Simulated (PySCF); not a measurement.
Isomers of C5H8O3. Level of theory: TDDFT B3LYP/def2-SVPD, vertical, gas phase, core orbitals frozen in the response in PySCF. Geometries: GFN2-xTB; one conformer of each isolated species. Triplets are in the Tamm–Dancoff approximation. 'Strongest' means the level of largest summed f among the lowest 8 singlets; it needn't be the same kind of state in each.

Task: Rank by computed LUMO energy, lowest first.
A. `O=CO/C=C/[C@H](C)O`
B. `C=COCOC(C)=O`
C. `O=C[C@@H]1CO[C@H]1CO`
D. `CO[C@@H](C)OC=C=O`

Result: D (-2.04 eV), C (-1.52 eV), A (-1.14 eV), B (-0.34 eV).

```json
{"SMILES": "CO[C@@H](C)OC=C=O", "LUMO (eV)": "-2.04", "T1 (eV)": "2.00", "gap (eV)": "4.08", "f (strongest)": "0.02", "strongest (eV)": "5.25", "S1 mainly": "H→L (99%)"}
{"SMILES": "O=C[C@@H]1CO[C@H]1CO", "LUMO (eV)": "-1.52", "T1 (eV)": "3.59", "gap (eV)": "6.03", "f (strongest)": "0.04", "strongest (eV)": "6.00", "S1 mainly": "H→L (96%)"}
{"SMILES": "C[C@H](O)/C=C/OC=O", "LUMO (eV)": "-1.14", "T1 (eV)": "4.18", "gap (eV)": "6.24", "f (strongest)": "0.32", "strongest (eV)": "5.80", "S1 mainly": "H-2→L (66%)"}
{"SMILES": "C=COCOC(C)=O", "LUMO (eV)": "-0.34", "T1 (eV)": "4.54", "gap (eV)": "6.56", "f (strongest)": "0.07", "strongest (eV)": "6.80", "S1 mainly": "H→L (80%)"}
```

H and L stand for HOMO and LUMO.

- `CO[C@@H](C)OC=C=O`: Löwdin shares by element: HOMO carbon 48% or more, oxygen 45% or more; LUMO carbon 51% or more, oxygen 38% or more.
- `O=C[C@@H]1CO[C@H]1CO`: S1 has the pattern of n→π* at C=O.
- `C[C@H](O)/C=C/OC=O`: Löwdin shares by element: HOMO carbon 53% or more, oxygen 26% or more (atoms not listed hold the other 21%); LUMO carbon 56% or more, oxygen 19% or more (atoms not listed hold the other 25%).
- `C=COCOC(C)=O`: Löwdin shares by element: HOMO carbon 62% or more, oxygen 23% or more (atoms not listed hold the other 15%); LUMO carbon 47% or more, oxygen 41% or more.

Cost: 4 timed runs behind this (TDDFT B3LYP/def2-SVPD; inputs of 16 atoms) took 69 to 81 s of wall time each, on one thread (processor not recorded).
